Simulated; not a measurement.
Level of theory: PBE0-D3(BJ)/def2-TZVP. In this run the bonds changed from the drawn structure B[C]F. No frequencies were computed at this level; a stability line speaks of the orbitals, not of the geometry.

Input:
```yaml
crystal:
  periodic: [false, false, false]
  atoms:
    - { symbol: B, position_ang: [-0.52364, 0.009052, -0.152733] }
    - { symbol: C, position_ang: [0.885051, -0.358019, 0.470229] }
    - { symbol: F, position_ang: [1.930173, 0.121205, -0.298028] }
    - { symbol: H, position_ang: [-1.336191, -0.861669, -0.123702] }
    - { symbol: H, position_ang: [-0.955393, 1.089431, 0.104234] }
basis:
  gaussian: { orbitals: def2-tzvp }
hamiltonian:
  xc: pbe0
  dispersion: d3bj
relax:
  max_steps: 150
```

Output:

```
[...]
these checks for a lower state are left out or cut short: starts, cluster_reference, orbital_swaps, neighbouring_geometries, increment
593 factors; their error is unknown
mean field -4455.83113323 eV, -163.7487738755 hartree, gradient 1.5e-5 eV, S^2 0.000000; 0 other end points of the search recorded, 0 dependent functions left out
reference -4455.83115885 eV, -163.7487748169 hartree; 11, 11 occupied and 94, 94 virtual orbitals, 593 factors
relax step   8: F+E_penalty+E_count = -4455.87346476 eV  Δ(F+E_penalty+E_count) = -2.633e-2 eV  max|allowed force component| = 2.434e-1 eV/Å  Δτ_max = 0.0773 Å  (29 SCF iters, accepted)
these checks for a lower state are left out or cut short: starts, cluster_reference, orbital_swaps, neighbouring_geometries, increment
593 factors; their error is unknown
mean field -4455.83492856 eV, -163.7489133513 hartree, gradient 1.4e-5 eV, S^2 0.000000; 0 other end points of the search recorded, 0 dependent functions left out
reference -4455.83495416 eV, -163.7489142920 hartree; 11, 11 occupied and 94, 94 virtual orbitals, 593 factors
relax step   9: F+E_penalty+E_count = -4455.87724766 eV  Δ(F+E_penalty+E_count) = -3.783e-3 eV  max|allowed force component| = 1.949e-1 eV/Å  Δτ_max = 0.0265 Å  (32 SCF iters, accepted)
these checks for a lower state are left out or cut short: starts, cluster_reference, orbital_swaps, neighbouring_geometries, increment
593 factors; their error is unknown
mean field -4455.75094546 eV, -163.7458270291 hartree, gradient 2.2e-5 eV, S^2 0.000000; 0 other end points of the search recorded, 0 dependent functions left out
reference -4455.75097088 eV, -163.7458279634 hartree; 11, 11 occupied and 94, 94 virtual orbitals, 593 factors
relax step  10: F+E_penalty+E_count = -4455.79333704 eV  Δ(F+E_penalty+E_count) = +8.391e-2 eV  max|allowed force component| = 1.889e0 eV/Å  Δτ_max = 0.1959 Å  (36 SCF iters, rejected (line search))
these checks for a lower state are left out or cut short: starts, cluster_reference, orbital_swaps, neighbouring_geometries, increment
593 factors; their error is unknown
mean field -4455.84959301 eV, -163.7494522596 hartree, gradient 2.1e-5 eV, S^2 0.000000; 0 other end points of the search recorded, 0 dependent functions left out
reference -4455.84961846 eV, -163.7494531951 hartree; 11, 11 occupied and 94, 94 virtual orbitals, 593 factors
relax step  11: F+E_penalty+E_count = -4455.89199738 eV  Δ(F+E_penalty+E_count) = -1.475e-2 eV  max|allowed force component| = 4.899e-1 eV/Å  Δτ_max = 0.0956 Å  (30 SCF iters, accepted)
these checks for a lower state are left out or cut short: starts, cluster_reference, orbital_swaps, neighbouring_geometries, increment
593 factors; their error is unknown
mean field evaluation 96: about -4455.8681 eV, gradient 1.3e-1 eV
mean field -4455.88257186 eV, -163.7506642100 hartree, gradient 1.9e-5 eV, S^2 0.000000; 0 other end points of the search recorded, 0 dependent functions left out
reference -4455.88259727 eV, -163.7506651441 hartree; 11, 11 occupied and 94, 94 virtual orbitals, 593 factors
relax step  12: F+E_penalty+E_count = -4455.92501008 eV  Δ(F+E_penalty+E_count) = -3.301e-2 eV  max|allowed force component| = 4.483e-1 eV/Å  Δτ_max = 0.0978 Å  (30 SCF iters, accepted)
these checks for a lower state are left out or cut short: starts, cluster_reference, orbital_swaps, neighbouring_geometries, increment
593 factors; their error is unknown
mean field -4455.94391400 eV, -163.7529184924 hartree, gradient 1.4e-5 eV, S^2 0.000000; 0 other end points of the search recorded, 0 dependent functions left out
reference -4455.94393932 eV, -163.7529194227 hartree; 11, 11 occupied and 94, 94 virtual orbitals, 593 factors
relax step  13: F+E_penalty+E_count = -4455.98623556 eV  Δ(F+E_penalty+E_count) = -6.123e-2 eV  max|allowed force component| = 1.032e0 eV/Å  Δτ_max = 0.1462 Å  (37 SCF iters, accepted)
these checks for a lower state are left out or cut short: starts, cluster_reference, orbital_swaps, neighbouring_geometries, increment
593 factors; their error is unknown
mean field -4456.10564698 eV, -163.7588620695 hartree, gradient 1.5e-5 eV, S^2 0.000000; 0 other end points of the search recorded, 0 dependent functions left out
reference -4456.10567235 eV, -163.7588630018 hartree; 11, 11 occupied and 94, 94 virtual orbitals, 593 factors
relax step  14: F+E_penalty+E_count = -4456.14685631 eV  Δ(F+E_penalty+E_count) = -1.606e-1 eV  max|allowed force component| = 1.430e0 eV/Å  Δτ_max = 0.1949 Å  (36 SCF iters, accepted)
these checks for a lower state are left out or cut short: starts, cluster_reference, orbital_swaps, neighbouring_geometries, increment
593 factors; their error is unknown
mean field -4456.04947359 eV, -163.7567977358 hartree, gradient 2.1e-5 eV, S^2 0.000000; 0 other end points of the search recorded, 0 dependent functions left out
reference -4456.04949877 eV, -163.7567986610 hartree; 11, 11 occupied and 94, 94 virtual orbitals, 593 factors
relax step  15: F+E_penalty+E_count = -4456.09097555 eV  Δ(F+E_penalty+E_count) = +5.588e-2 eV  max|allowed force component| = 2.441e0 eV/Å  Δτ_max = 0.1923 Å  (36 SCF iters, rejected (line search))
these checks for a lower state are left out or cut short: starts, cluster_reference, orbital_swaps, neighbouring_geometries, increment
593 factors; their error is unknown
mean field evaluation 128: about -4456.1909 eV, gradient 6.9e-4 eV
mean field -4456.20464085 eV, -163.7625000272 hartree, gradient 1.7e-5 eV, S^2 0.000000; 0 other end points of the search recorded, 0 dependent functions left out
reference -4456.20466627 eV, -163.7625009612 hartree; 11, 11 occupied and 94, 94 virtual orbitals, 593 factors
relax step  16: F+E_penalty+E_count = -4456.24735356 eV  Δ(F+E_penalty+E_count) = -1.005e-1 eV  max|allowed force component| = 1.065e0 eV/Å  Δτ_max = 0.0960 Å  (36 SCF iters, accepted)
these checks for a lower state are left out or cut short: starts, cluster_reference, orbital_swaps, neighbouring_geometries, increment
593 factors; their error is unknown
mean field -4456.29725129 eV, -163.7659033981 hartree, gradient 2.0e-5 eV, S^2 0.000000; 0 other end points of the search recorded, 0 dependent functions left out
reference -4456.29727635 eV, -163.7659043192 hartree; 11, 11 occupied and 94, 94 virtual orbitals, 593 factors
relax step  17: F+E_penalty+E_count = -4456.34151168 eV  Δ(F+E_penalty+E_count) = -9.416e-2 eV  max|allowed force component| = 8.140e-1 eV/Å  Δτ_max = 0.0974 Å  (36 SCF iters, accepted)
these checks for a lower state are left out or cut short: starts, cluster_reference, orbital_swaps, neighbouring_geometries, increment
593 factors; their error is unknown
mean field -4456.36787217 eV, -163.7684986675 hartree, gradient 1.9e-5 eV, S^2 0.000000; 0 other end points of the search recorded, 0 dependent functions left out
reference -4456.36789741 eV, -163.7684995951 hartree; 11, 11 occupied and 94, 94 virtual orbitals, 593 factors
relax step  18: F+E_penalty+E_count = -4456.41425480 eV  Δ(F+E_penalty+E_count) = -7.274e-2 eV  max|allowed force component| = 7.480e-1 eV/Å  Δτ_max = 0.0968 Å  (36 SCF iters, accepted)
these checks for a lower state are left out or cut short: starts, cluster_reference, orbital_swaps, neighbouring_geometries, increment
593 factors; their error is unknown
mean field -4456.34216810 eV, -163.7675540605 hartree, gradient 2.1e-5 eV, S^2 0.000000; 0 other end points of the search recorded, 0 dependent functions left out
reference -4456.34219337 eV, -163.7675549890 hartree; 11, 11 occupied and 94, 94 virtual orbitals, 593 factors
relax step  19: F+E_penalty+E_count = -4456.38870337 eV  Δ(F+E_penalty+E_count) = +2.555e-2 eV  max|allowed force component| = 2.204e0 eV/Å  Δτ_max = 0.1962 Å  (35 SCF iters, rejected (line search))
these checks for a lower state are left out or cut short: starts, cluster_reference, orbital_swaps, neighbouring_geometries, increment
593 factors; their error is unknown
mean field evaluation 160: about -4456.4294 eV, gradient 2.9e-1 eV
mean field -4456.42971968 eV, -163.7707715218 hartree, gradient 1.4e-5 eV, S^2 0.000000; 0 other end points of the search recorded, 0 dependent functions left out
reference -4456.42974528 eV, -163.7707724624 hartree; 11, 11 occupied and 94, 94 virtual orbitals, 593 factors
relax step  20: F+E_penalty+E_count = -4456.47628480 eV  Δ(F+E_penalty+E_count) = -6.203e-2 eV  max|allowed force component| = 5.423e-1 eV/Å  Δτ_max = 0.0962 Å  (29 SCF iters, accepted)
these checks for a lower state are left out or cut short: starts, cluster_reference, orbital_swaps, neighbouring_geometries, increment
593 factors; their error is unknown
mean field -4456.49256632 eV, -163.7730810929 hartree, gradient 1.8e-5 eV, S^2 0.000000; 0 other end points of the search recorded, 0 dependent functions left out
reference -4456.49259195 eV, -163.7730820352 hartree; 11, 11 occupied and 94, 94 virtual orbitals, 593 factors
relax step  21: F+E_penalty+E_count = -4456.53913564 eV  Δ(F+E_penalty+E_count) = -6.285e-2 eV  max|allowed force component| = 5.764e-1 eV/Å  Δτ_max = 0.0990 Å  (36 SCF iters, accepted)
these checks for a lower state are left out or cut short: starts, cluster_reference, orbital_swaps, neighbouring_geometries, increment
593 factors; their error is unknown
mean field -4456.54219368 eV, -163.7749048649 hartree, gradient 2.2e-5 eV, S^2 0.000000; 0 other end points of the search recorded, 0 dependent functions left out
reference -4456.54221889 eV, -163.7749057914 hartree; 11, 11 occupied and 94, 94 virtual orbitals, 593 factors
relax step  22: F+E_penalty+E_count = -4456.58859842 eV  Δ(F+E_penalty+E_count) = -4.946e-2 eV  max|allowed force component| = 1.085e0 eV/Å  Δτ_max = 0.1476 Å  (37 SCF iters, accepted)
these checks for a lower state are left out or cut short: starts, cluster_reference, orbital_swaps, neighbouring_geometries, increment
593 factors; their error is unknown
mean field -4456.59513825 eV, -163.7768505418 hartree, gradient 1.3e-5 eV, S^2 0.000000; 0 other end points of the search recorded, 0 dependent functions left out
reference -4456.59516322 eV, -163.7768514597 hartree; 11, 11 occupied and 94, 94 virtual orbitals, 593 factors
relax step  23: F+E_penalty+E_count = -4456.64154627 eV  Δ(F+E_penalty+E_count) = -5.295e-2 eV  max|allowed force component| = 8.687e-1 eV/Å  Δτ_max = 0.1382 Å  (31 SCF iters, accepted)
these checks for a lower state are left out or cut short: starts, cluster_reference, orbital_swaps, neighbouring_geometries, increment
593 factors; their error is unknown
mean field evaluation 192: about -4456.6279 eV, gradient 3.1e-3 eV
mean field -4456.62786899 eV, -163.7780533745 hartree, gradient 2.6e-5 eV, S^2 0.000000; 0 other end points of the search recorded, 0 dependent functions left out
reference -4456.62789412 eV, -163.7780542979 hartree; 11, 11 occupied and 94, 94 virtual orbitals, 593 factors
relax step  24: F+E_penalty+E_count = -4456.67422307 eV  Δ(F+E_penalty+E_count) = -3.268e-2 eV  max|allowed force component| = 4.469e-1 eV/Å  Δτ_max = 0.0570 Å  (29 SCF iters, accepted)
these checks for a lower state are left out or cut short: starts, cluster_reference, orbital_swaps, neighbouring_geometries, increment
593 factors; their error is unknown
mean field -4456.63045079 eV, -163.7781482541 hartree, gradient 2.1e-5 eV, S^2 0.000000; 0 other end points of the search recorded, 0 dependent functions left out
reference -4456.63047588 eV, -163.7781491758 hartree; 11, 11 occupied and 94, 94 virtual orbitals, 593 factors
relax step  25: F+E_penalty+E_count = -4456.67680078 eV  Δ(F+E_penalty+E_count) = -2.578e-3 eV  max|allowed force component| = 3.113e-2 eV/Å  Δτ_max = 0.0184 Å  (31 SCF iters, accepted)
these checks for a lower state are left out or cut short: starts, cluster_reference, orbital_swaps, neighbouring_geometries, increment
593 factors; their error is unknown
mean field -4456.63047349 eV, -163.7781490881 hartree, gradient 2.1e-5 eV, S^2 0.000000; 0 other end points of the search recorded, 0 dependent functions left out
reference -4456.63049858 eV, -163.7781500102 hartree; 11, 11 occupied and 94, 94 virtual orbitals, 593 factors
relax step  26: F+E_penalty+E_count = -4456.67681936 eV  Δ(F+E_penalty+E_count) = -1.858e-5 eV  max|allowed force component| = 3.052e-2 eV/Å  Δτ_max = 0.0041 Å  (32 SCF iters, accepted)
these checks for a lower state are left out or cut short: starts, cluster_reference, orbital_swaps, neighbouring_geometries, increment
593 factors; their error is unknown
mean field -4456.63048092 eV, -163.7781493613 hartree, gradient 2.1e-5 eV, S^2 0.000000; 0 other end points of the search recorded, 0 dependent functions left out
reference -4456.63050601 eV, -163.7781502831 hartree; 11, 11 occupied and 94, 94 virtual orbitals, 593 factors
relax step  27: F+E_penalty+E_count = -4456.67682765 eV  Δ(F+E_penalty+E_count) = -8.287e-6 eV  max|allowed force component| = 7.464e-3 eV/Å  Δτ_max = 0.0010 Å  (33 SCF iters, accepted)
593 factors; their error is unknown
mean field evaluation 224: about -4451.4427 eV, gradient 4.5e1 eV
mean field -4456.63048092 eV, -163.7781493613 hartree, gradient 2.1e-5 eV, S^2 0.000000; 1 other end points of the search recorded, 0 dependent functions left out
reference -4456.63050601 eV, -163.7781502831 hartree; 11, 11 occupied and 94, 94 virtual orbitals, 593 factors
Total energy: -4456.67685273 eV, -163.7798534938 hartree
Atom 0 at    -0.675763    -0.533424    -0.145727 Å, force    -0.001980    -0.001208     0.000957 eV/Å
Atom 1 at     0.401305     0.320153     0.088473 Å, force     0.000831     0.003332    -0.007464 eV/Å
Atom 2 at     1.712049     0.029908    -0.004797 Å, force    -0.005135     0.001577     0.003453 eV/Å
Atom 3 at    -1.646362    -1.169415    -0.318888 Å, force     0.003275     0.001440     0.001304 eV/Å
Atom 4 at     0.208771     1.352778     0.380938 Å, force     0.003009    -0.005142     0.001750 eV/Å
Dipole moment:    -0.361110    -0.006627     0.000563 e Å
```

Cost: about 40 core-seconds (a rough figure).
